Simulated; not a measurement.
Values are calculated unless marked as measured or tabulated.
Exchange energies: the exact (Fock) value of the Kohn-Sham orbitals and density-functional approximations, as 100 (|E| - |E exact|)/|E exact|, negative where the magnitude is too small. Species: Yb24+ [Kr] 4d10; Si4+ [Ne]; Si2+ [Ne] 3s2; Og [Rn] 5f14 6d10 7s2 7p6. Level of theory: non-relativistic Kohn-Sham, LDA (Slater exchange, Perdew-Wang correlation), spin-polarised, spherical densities, point nucleus (a radial shooting solver on a logarithmic mesh with Libxc functionals). Every spin shell is full or empty, so the densities are truly spherical. Functionals are evaluated on that one density, not self-consistently.

[
 {"functional": "exact (hartree)", "Yb24+": "-248.050", "Si4+": "-19.1312", "Si2+": "-19.7002", "Og": "-645.651"},
 {"functional": "LDA", "Yb24+": "-4.55", "Si4+": "-8.56", "Si2+": "-8.30", "Og": "-3.22"},
 {"functional": "B88", "Yb24+": "-0.01", "Si4+": "-0.07", "Si2+": "+0.10", "Og": "+0.01"},
 {"functional": "PBEsol", "Yb24+": "-2.15", "Si4+": "-3.76", "Si2+": "-3.55", "Og": "-1.57"},
 {"functional": "RPBE", "Yb24+": "-0.27", "Si4+": "-0.03", "Si2+": "+0.19", "Og": "-0.27"},
 {"functional": "PW91", "Yb24+": "-0.06", "Si4+": "-0.28", "Si2+": "-0.03", "Og": "0.00"},
 {"functional": "PW86", "Yb24+": "-0.36", "Si4+": "+0.41", "Si2+": "+0.71", "Og": "-0.54"},
 {"functional": "OPTX", "Yb24+": "+1.53", "Si4+": "-0.02", "Si2+": "+0.04", "Og": "+2.29"},
 {"functional": "SOGGA", "Yb24+": "-2.16", "Si4+": "-3.82", "Si2+": "-3.59", "Og": "-1.57"},
 {"functional": "B86b", "Yb24+": "-0.07", "Si4+": "-0.03", "Si2+": "+0.21", "Og": "-0.06"},
 {"functional": "G96", "Yb24+": "+0.37", "Si4+": "+0.07", "Si2+": "+0.15", "Og": "+0.45"},
 {"functional": "EV93", "Yb24+": "-0.36", "Si4+": "+1.43", "Si2+": "+1.63", "Og": "-0.63"},
 {"functional": "TPSS", "Yb24+": "-0.40", "Si4+": "+0.23", "Si2+": "+0.35", "Og": "-0.54"},
 {"functional": "revTPSS", "Yb24+": "-0.96", "Si4+": "-0.40", "Si2+": "-0.31", "Og": "-0.90"},
 {"functional": "SCAN", "Yb24+": "+0.07", "Si4+": "+0.33", "Si2+": "+0.29", "Og": "-0.09"},
 {"functional": "Tao-Mo", "Yb24+": "-0.87", "Si4+": "-0.12", "Si2+": "+0.03", "Og": "-0.84"}
]

Cost: 4 timed runs behind this took 0.14 to 0.52 s of wall time each, on one thread (processor not recorded).
